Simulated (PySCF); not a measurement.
These are PBE-D3(BJ)/def2-TZVP // B3LYP-D3(BJ)/def2-TZVP (PySCF 2.14.0) values and carry that method's errors. All species are isolated molecules in the gas phase. One relaxed conformer stands for a flexible species; it need not be the lowest. Delta-SCF ions had no search for a lower state. Excitations are Tamm–Dancoff values on a coarser integration grid. The basis has no diffuse functions, so Rydberg states are missing or too high.

Reference species (SMILES): `CNBN` (C–N–B–N torsion 180°) (neutral, multiplicity 1).

```
Property                                   Value
--------------------------------------  --------
HOMO                                    -5.10 eV
S1–T1 gap (TDA)                          0.19 eV
vertical ionisation energy (Delta-SCF)   8.37 eV
S1 excitation (TDA)                      5.51 eV
```

Changed species: `NBCN`.

Question: What does the change do to the HOMO, S1–T1 gap (TDA), vertical ionisation energy (Delta-SCF) and S1 excitation (TDA)?

Answer: the HOMO rises by 0.13 eV, to -4.97 eV; the S1–T1 gap (TDA) stays essentially unchanged; the vertical ionisation energy (Delta-SCF) rises by 0.31 eV, to 8.68 eV; the S1 excitation (TDA) falls by 0.85 eV, to 4.66 eV.
